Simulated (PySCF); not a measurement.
A mixed set of molecules. Level of theory: PySCF, TDDFT B3LYP/def2-SVPD, vertical, gas phase, core orbitals frozen in the response. Geometries: PBE0-D3(BJ)/def2-SVP; one conformer of each isolated species. Triplets are in the Tamm–Dancoff approximation. Relativistic effects are left out although some hold elements past zinc.

Task: Rank by computed lowest singlet excitation energy, highest first.
A. `CC[O][GeH2][O]C1CC1`
B. `C(C1C=CO[BH2-][O+]=1)=C`
C. `N#CCc1cccc(F)c1`
D. `C[NH][Ge]([Cl])([Cl])[Cl]`
E. `C#CB(O)OC1CC1`
F. `OB(O)C1=CC=CC1`
G. `CC1=CC/1=C/B(O)O`
H. `[CH2]([SiH3])[GaH2]`

Result: A (6.45 eV), E (5.59 eV), C (5.23 eV), H (4.88 eV), F (4.71 eV), D (4.55 eV), G (4.38 eV), B (2.84 eV).

```
                   SMILES  S1 (eV)  first f ≥ 0.01 (nm)  gap (eV)  LUMO (eV)  f (S1)    S1 mainly
      CC[O][GeH2][O]C1CC1     6.45                  188      7.37       0.17   0.002    H→L (86%)
            C#CB(O)OC1CC1     5.59                  208      6.70      -0.78   0.000  H-1→L (96%)
          N#CCc1cccc(F)c1     5.23                  237      6.14      -1.26   0.016    H→L (66%)
        [SiH3][CH2][GaH2]     4.88                  254      5.95      -1.87   0.011    H→L (99%)
           OB(O)C1=CC=CC1     4.71                  263      4.99      -1.37   0.190    H→L (98%)
C[NH][Ge]([Cl])([Cl])[Cl]     4.55                  198      5.53      -1.89   0.009    H→L (99%)
         CC1=CC/1=C/B(O)O     4.38                  283      5.19      -0.60   0.019    H→L (98%)
    C=CC1=[O+][BH2-]OC=C1     2.84                  436      3.55      -3.00   0.029    H→L (97%)
```

H and L stand for HOMO and LUMO.

Time and hardware: 8 timed runs behind this (TDDFT B3LYP/def2-SVPD; inputs of 10 to 20 atoms) took 52 s to 15 min of wall time each (median 2.4 min), on one thread of various Arm Neoverse and Intel Xeon processors (where recorded). Some hosts were shared with other jobs, which can slow a run.
